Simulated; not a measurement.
Bk56+, configuration [Kr] 4d5. All-electron calculation, scalar-relativistic Kohn-Sham, PBE, spin-polarised, spherical densities, finite nucleus; open shells are filled with parallel spins first (spin-orbit coupling, left out, can overturn this in heavy ions); Fermi nuclear charge, rms radius 5.82 fm (estimated from 0.836 A^(1/3) + 0.57 fm). Program: a radial shooting solver on a logarithmic mesh with Libxc functionals.

Normalised radial functions P(r) = r R(r), r in bohr:

| r | 5s up |
|---|---|
| 0.001417 | 0.3015 |
| 0.002064 | 0.3611 |
| 0.003006 | 0.4133 |
| 0.004378 | 0.4389 |
| 0.006428 | 0.4057 |
| 0.009362 | 0.2748 |
| 0.01363 | 0.0172 |
| 0.01986 | -0.3361 |
| 0.02892 | -0.6203 |
| 0.04246 | -0.5168 |
| 0.06185 | 0.1576 |
| 0.09007 | 0.8636 |
| 0.1312 | 0.4068 |
| 0.1911 | -1.0018 |
| 0.2805 | -0.5999 |
| 0.4086 | 1.5283 |
| 0.595 | 1.4338 |
| 0.8667 | 0.2632 |
| 1.262 | 0.0076 |

5s up (empty): eigenvalue -2477.3 eV, 4 radial nodes at r = 0.0139, 0.0577, 0.146, 0.312 bohr, <r> = 0.469 bohr, 90 % of the charge inside 0.650 bohr.

Cost: the calculation behind this needed 0.19 s of wall time on one thread (processor not recorded).
